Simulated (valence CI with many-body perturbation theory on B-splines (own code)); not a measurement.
**Ladder of approximations for Fm⁹⁴⁺**

Calculated by configuration interaction combined with many-body perturbation theory (CI+MBPT): four valence electrons over a frozen Dirac-Fock core [He], a basis of 11 s, 11 p, 9 d, 7 f, 5 g, 2 h, 1 i functions for each j, with the one-electron correlation potential Σ1 (screened to all orders), the two-electron term Σ2, the three-electron term Σ3, Breit, model QED; selected single and double excitations, second order for the rest (own B-spline code, finite nucleus).

No measured spectrum was set against this ion. As an estimate, large intervals hold to a few tenths of a per cent, small ones and those within an open d or f shell to about a per cent. Among the levels kept, up to 320 cm⁻¹ of a level comes from second order outside the variational space, and about a tenth of that is noise between levels of different J, which matters for small intervals.

Each rung adds one term. CI alone is the Dirac-Coulomb CI over the frozen core; QED comes last and gives the full result, which names the levels. Energies are above (2s^2 2p1/2^2) J=0 on the same rung, in eV.

Levels are named by their leading jj configuration (3d3/2^4 stands for four electrons in 3d with j = 3/2), which in mixed levels can hold well under half, so a name can repeat and another be missing. Letters in brackets count levels of one name in rising energy.

```
                     Level  CI alone    Σ1    Σ2    Σ3   Breit     QED   Full
    (2s^2 2p1/2 2p3/2) J=1      6159  +0.6   0.0  -0.1   -82.0    +1.3   6079
    (2s^2 2p1/2 2p3/2) J=2      6195  +0.6   0.0  -0.2  -103.1    +1.3   6093
    (2s 2p1/2^2 2p3/2) J=2      6679   0.0  -0.5  -0.2   -37.6   -52.9   6587
    (2s 2p1/2^2 2p3/2) J=1      6805   0.0  -0.7  -0.4   -26.9   -53.0   6724
        (2s^2 2p3/2^2) J=2     12405  +1.2   0.0  -0.3  -164.5    +1.8  12244
        (2s^2 2p3/2^2) J=0     12482  +1.2  +0.1  -0.3  -140.8    +1.8  12344
(2s 2p1/2 2p3/2^2) J=2 [a]     12798  +0.6  -0.2  -0.3  -110.6   -51.8  12636
    (2s 2p1/2 2p3/2^2) J=3     12878  +0.6  -0.3  -0.3  -146.3   -51.8  12680
    (2s 2p1/2 2p3/2^2) J=0     12941  +0.6  -0.2  -0.3   -90.1   -51.9  12799
(2s 2p1/2 2p3/2^2) J=1 [a]     12991  +0.6  -0.6  -0.4  -106.8   -51.9  12832
(2s 2p1/2 2p3/2^2) J=2 [b]     13012  +0.6  -0.5  -0.4  -125.8   -51.9  12834
(2s 2p1/2 2p3/2^2) J=1 [b]     13000  +0.6  -0.4  -0.4  -106.7   -51.9  12842
     (2p1/2^2 2p3/2^2) J=2     13536  -0.1  -1.1  -0.5   -58.2  -105.4  13371
     (2p1/2^2 2p3/2^2) J=0     13614  -0.1  -1.0  -0.5   -34.4  -105.4  13473
          (2s 2p3/2^3) J=2     19131  +1.2  -0.2  -0.4  -184.7   -50.8  18897
          (2s 2p3/2^3) J=1     19257  +1.2  -0.4  -0.5  -174.3   -50.9  19033
       (2p1/2 2p3/2^3) J=1     19727  +0.5  -0.7  -0.5  -123.8  -105.2  19498
       (2p1/2 2p3/2^3) J=2     19762  +0.5  -0.7  -0.5  -144.8  -105.2  19512
       (2s^2 2p1/2 3s) J=0     22163  +0.9  +0.2  -0.3  -106.9    +8.4  22065
       (2s^2 2p1/2 3s) J=1     22171  +0.9  +0.1  -0.3  -111.7    +8.5  22068
    (2s^2 2p1/2 3p1/2) J=1     22310  +0.7  +0.1  -0.3   -97.3    -7.6  22206
    (2s^2 2p1/2 3p1/2) J=0     22390  +0.7   0.0  -0.3   -87.0    -7.9  22296
       (2s 2p1/2^2 3s) J=1     22639  +0.2  -0.3  -0.4   -48.3   -45.8  22544
       (2s 2p1/2^2 3s) J=0     22700  +0.2  -0.2  -0.4   -43.4   -45.7  22611
    (2s 2p1/2^2 3p1/2) J=1     22797   0.0  -0.4  -0.4   -33.6   -61.8  22701
    (2s 2p1/2^2 3p1/2) J=0     22793   0.0  -0.4  -0.4   -25.2   -61.7  22705
    (2s^2 2p1/2 3p3/2) J=2     24165  +0.8   0.0  -0.3  -118.6    -6.6  24040
    (2s^2 2p1/2 3p3/2) J=1     24161  +0.8   0.0  -0.3  -112.6    -6.6  24043
    (2s^2 2p1/2 3d3/2) J=2     24261  +0.9  +0.1  -0.3  -117.7    -9.6  24134
    (2s^2 2p1/2 3d3/2) J=1     24293  +0.9  +0.1  -0.3  -121.3    -9.7  24163
    (2s 2p1/2^2 3p3/2) J=2     24633  +0.2  -0.4  -0.4   -73.7   -42.6  24516
```

The middle columns are the shifts that each term adds.

Question: How does the ionisation energy move along the ladder, and which term matters most?

Answer: CI alone 38571, + Σ1 38572, + Σ2 38572, + Σ3 38572, + Breit 38446, + QED 38436 eV. The largest step is Breit, -126 eV. NIST lists 38400 ± 400 eV (theoretical).

Timing: the run behind this took 3.1 min of wall time on one thread of Arm Neoverse V1. The host was shared with other jobs, which can slow a run.
